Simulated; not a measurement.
`B[SiH](C)Cl` + HI → `C[SiH](Cl)I` + BH₃ at 600 K and 1 bar (cleavage of the Si–B bond).

Program: an electronic-structure code. Geometries: PBE0-D4/def2-TZVP. ΔE: electronic, gas phase. CCSD(T)/CBS adds triple-zeta CCSD(T) − MP2 to the extrapolated MP2 energy (def2 sets, frozen cores). This one scheme is used for every species. Elements past krypton have def2 core potentials. For I outer-core shells are correlated without core-valence functions, which leaves a few kJ/mol of doubt a bond.

```csv
species,CCSD(T)/CBS energy (Eh),H − E (kJ/mol),S (J/(mol·K))
`B[SiH](C)Cl`,-815.33808,236.7,432.0
HI,-298.03592,31.6,227.0
`C[SiH](Cl)I`,-1086.86491,179.3,425.8
BH₃,-26.55200,91.5,217.3
```

H − E and S are ideal-gas, rigid-rotor, harmonic terms from PBE0-D4/def2-TZVP, for one conformer and one mirror image of each species. 1 Eh = 2625.50 kJ/mol, R = 8.31446 J/(mol·K).

**Question.** By hand: ΔE, ΔH, ΔS and ΔG.

**Answer.** ΔE = (-1086.86491) + (-26.55200) − (-815.33808) − (-298.03592) = -0.04291 Eh = -112.7 kJ/mol. Δ(H − E) = 179.3 + 91.5 − 236.7 − 31.6 = 2.5, so ΔH = -110.2 kJ/mol. ΔS = 425.8 + 217.3 − 432.0 − 227.0 = -15.9 J/(mol·K). ΔG = -110.2 − 600 × (-15.9)/1000 = -100.7 kJ/mol.

**Question.** By hand: the equilibrium constant, and the temperature at which ΔG would vanish if ΔH and ΔS stayed fixed.

**Answer.** log₁₀ K = −ΔG/(RT ln 10) = 8.8. ΔG = 0 at ΔH/ΔS = 6931 K, far beyond where these terms or the molecules hold.

ΔH outweighs TΔS. A doubt of 5 kJ/mol in ΔE shifts log₁₀ K by 0.4 here. Other conformers and mirror images would add mixing entropy, several J/(mol·K) or more a flexible species. These are equilibria of isolated gas molecules and say nothing of rates. Largest T1 diagnostic: 0.010 (customary marks: 0.02 for closed shells, 0.045 for open ones).

Wall-clock times of runs on species here (2 to 10 atoms): PBE0-D4/def2-TZVP relaxation (4 runs), 2 to 86 s each; PBE0-D4/def2-TZVP vibrational analysis (4 runs), 3.5 s to 2.7 min each. They ran on 2 to 4 threads of Arm Neoverse V2 (where recorded). Some hosts were shared with other jobs. The program was a development build.
